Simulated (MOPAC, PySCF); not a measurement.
C$_{3}$H$_{4}$N$_{2}$, SMILES `c1c[nH]cn1`, neutral singlet in the gas phase. 

Z-matrix (Å, degrees):
```
N
H 1 1.0044
C 1 1.3556 2 126.42
N 3 1.3069 1 111.55 2 -180.00
C 4 1.3682 3 105.47 1 0.00
C 5 1.3656 4 110.53 3 0.00
H 6 1.0771 5 132.56 4 -180.00
H 5 1.0788 6 127.88 7 0.00
H 3 1.0798 4 125.96 5 -180.00
```
Charge 0, spin multiplicity 1.

All levels are single points at this geometry (PBE0-D3(BJ)/def2-TZVP); Pople sets use spherical d functions. Orbital energies aren't observables, and empty levels follow the basis.

PBE-D3(BJ)/def2-TZVP in PySCF gives dipole (D) = 3.69.

**Question.** Estimate the dipole (D) from each of these levels: ωB97X-D3(BJ)/def2-TZVP in PySCF; B3LYP/6-311+G** in PySCF; B3LYP/6-31G* in PySCF; BP86/6-31G* in PySCF; PBE/6-31G* in PySCF; HF/3-21G in PySCF; HF/STO-3G in PySCF; PM7 in MOPAC.

**Answer.** 
```tsv
level	dipole (D)
ωB97X-D3(BJ)/def2-TZVP in PySCF	3.83
B3LYP/6-311+G** in PySCF	3.85
B3LYP/6-31G* in PySCF	3.72
BP86/6-31G* in PySCF	3.67
PBE/6-31G* in PySCF	3.65
HF/3-21G in PySCF	4.08
HF/STO-3G in PySCF	3.61
PM7 in MOPAC	4.28
```
